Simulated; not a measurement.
Values are calculated unless marked as measured or tabulated.
Species: Db I. Configuration: [Rn] 5f14 6d3 7s2. Code: a radial shooting solver on a logarithmic mesh with Libxc functionals. Model: scalar-relativistic Kohn-Sham, LDA (Slater exchange, Perdew-Wang correlation), spin-polarised, spherical densities, point nucleus; open shells are filled with parallel spins first (spin-orbit coupling, left out, can overturn this in heavy ions).

Local quantities along the radius. ELF = 1/(1 + alpha^2) is the electron localisation function; alpha = (tau - tau_W)/tau_unif compares the Pauli kinetic energy density with that of the uniform gas (summed over spins); s = |grad rho|/(2 (3 pi^2)^(1/3) rho^(4/3)) is the reduced gradient; r v_xc is r times the local exchange-correlation potential of spin up (hartree bohr); 4 pi r^2 rho is in e/bohr. tau is taken from the large components.

r (bohr)	ELF	alpha	s	r v_xc	4 pi r^2 rho
0.0005596	1.000	0.01270	1.313	-0.1018	24.71
0.0007646	1.000	0.01527	1.108	-0.1272	35.26
0.001053	1.000	0.01904	0.9508	-0.1589	49.91
0.00145	0.999	0.02478	0.8381	-0.1969	68.97
0.001981	0.999	0.03384	0.7645	-0.2402	91.59
0.002728	0.997	0.05018	0.7219	-0.2903	117.2
0.003757	0.993	0.08202	0.7106	-0.3437	141.3
0.005132	0.978	0.1488	0.7277	-0.3952	157.0
0.007068	0.911	0.3121	0.7642	-0.4419	159.1
0.009733	0.668	0.7043	0.7725	-0.4796	147.4
0.0133	0.375	1.292	0.6371	-0.5192	136.5
0.01831	0.382	1.271	0.3700	-0.5955	149.2
0.02522	0.644	0.7432	0.2865	-0.7184	189.9
0.03445	0.750	0.5775	0.3837	-0.8321	215.4
0.04744	0.537	0.9286	0.4781	-0.8895	190.1
0.06534	0.358	1.340	0.2867	-0.9589	171.9
0.08926	0.635	0.7588	0.2185	-1.133	207.0
0.1229	0.616	0.7889	0.4032	-1.225	188.6
0.1693	0.332	1.419	0.2708	-1.240	140.2
0.2313	0.660	0.7173	0.2094	-1.446	161.5
0.3185	0.579	0.8525	0.4900	-1.436	112.7
0.4351	0.311	1.487	0.3234	-1.317	61.77
0.5992	0.640	0.7500	0.2883	-1.462	60.17
0.8251	0.512	0.9762	0.4614	-1.423	38.95
1.127	0.480	1.041	0.5332	-1.315	20.97
1.552	0.466	1.070	0.7359	-1.190	9.649
2.138	0.316	1.472	0.8822	-1.043	3.801
2.921	0.395	1.238	0.9495	-0.9382	1.782
4.022	0.404	1.213	1.536	-0.7856	0.6937
5.539	0.120	2.712	3.252	-0.5498	0.1464
7.567	0.007	12.32	8.525	-0.3065	0.01445
10.42	0.000	113.6	30.35	-0.1233	0.0005109

On this mesh the ELF has minima near r = 0.016, 0.065, 0.17, 0.44, 2.1 bohr, which separate the shells, and maxima near 0.034 (0.75), 0.10 (0.70), 0.27 (0.70), 0.60 (0.64), 1.3 (0.50), 3.4 (0.45).

Run time: the run behind this took 0.54 s on one thread (processor not recorded).
